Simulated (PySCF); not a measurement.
Cost against size for one kind of job: PBE0-D3(BJ)/def2-SVP geometry optimisation, gas phase, def2 core potentials past Kr in PySCF 2.14.0; work: geometry optimisation from a GFN2-xTB start shaken at random. Hardware: Arm Neoverse V1, one thread (shared host). Times come from a shared host and carry two figures at best. Peak memory is the resident size of the whole Python process, interpreter and libraries included.

| species (SMILES) | atoms | electrons | basis functions | SCF cycles | gradient evaluations | wall time | peak memory |
| --- | --- | --- | --- | --- | --- | --- | --- |
| [F][In]([F])[F] | 4 | 76 | 68 | 144 | 23 | 39 s | 0.27 GiB |
| C=C(C)[SiH3] | 12 | 40 | 100 | 61 | 10 | 28 s | 0.39 GiB |
| C/C=C\C(F)F | 12 | 48 | 114 | 88 | 13 | ? | ? |
| [F][Sn]([F])([F])([F])(<-[PH3])<-[PH3] | 13 | 122 | 148 | 191 | 28 | 6.0 min | 0.57 GiB |
| CCB(CC)N=C=O | 18 | 60 | 162 | 69 | 10 | ? | ? |

Problem. Estimate the withheld figures.

Solution. `C/C=C\C(F)F`: 56 s, 0.47 GiB; `CCB(CC)N=C=O`: 2.2 min, 0.68 GiB.

Problem. With all rows, how does the wall time grow with the number of basis functions N?

Solution. A straight line through log(time) against log(N) has slope 2.3 between N = 68 and 162, and the rows scatter about it by a factor of about 2.2 (standard error of the fit). This is a fit to these rows, whose iteration counts differ, not the method's formal scaling.

Problem. Which species took longest, and how many times the shortest run?

Solution. `[F][Sn]([F])([F])([F])(<-[PH3])<-[PH3]`, at 6.0 min: about 13 times the shortest (28 s).
